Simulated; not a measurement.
Someone proposes this structure and relaxes it. C2H3FSi2, drawn as [CH]C1(F)[SiH]=[SiH]1.

```xyz
8

F     -0.5134    -1.1751    -1.3326
C     -1.1240    -0.8210     1.0312
Si     1.4861    -0.1961     0.1977
Si     0.0836     1.2909    -0.3913
C     -0.2662    -0.4731    -0.1683
H     -2.1944    -0.6508     0.7916
H      2.8290    -0.6460     0.5928
H     -0.3007     2.6712    -0.7211
```
Charge 0, spin multiplicity 1.

Task: What does the optimisation end at, by PBE0/def2-TZVP, restricted as run?

Result: After 21 energy evaluations the energy has fallen by 113.9 kcal/mol and it rearranges, SMILES F[C@]12[CH][Si@H]1[SiH]2. Against the intended bonding: Newly counted as bonds: C2–Si4 (2.82 → 1.79 Å). The end point (C1): minimum.

Final geometry:
Distances (Å): F1–C5 1.331, C2–Si4 1.785, C2–C5 1.365, C2–H6 1.082, Si3–Si4 2.300, Si3–C5 2.002, Si3–H7 1.526, Si4–C5 2.147, Si4–H8 1.497; angles (°): Si4–C2–C5 84.8, Si4–C2–H6 143.6, C5–C2–H6 127.7, Si4–Si3–C5 59.4, Si4–Si3–H7 92.3, C5–Si3–H7 96.1, C2–Si4–Si3 89.5, C2–Si4–C5 39.3, C2–Si4–H8 116.8, Si3–Si4–C5 53.4, Si3–Si4–H8 150.4, C5–Si4–H8 144.1, F1–C5–C2 122.0, F1–C5–Si3 120.3, F1–C5–Si4 157.9, C2–C5–Si3 117.7, C2–C5–Si4 55.9, Si3–C5–Si4 67.2.

Another start of this set ends 62.2 kcal/mol lower at this level (F[SiH2]C1=[Si]=C1; Cs). The multiplicity was held at 1; other spin states were not compared, and one may lie lower. Bonds are judged by distance (1.2 times the sum of covalent radii, 1.32 for bridging hydrogen, 1.5 where pieces are held stiffly; atoms across a flat four-ring of two O, N, S or halogen bridges, and doubly bridged s-block atoms, are not joined).
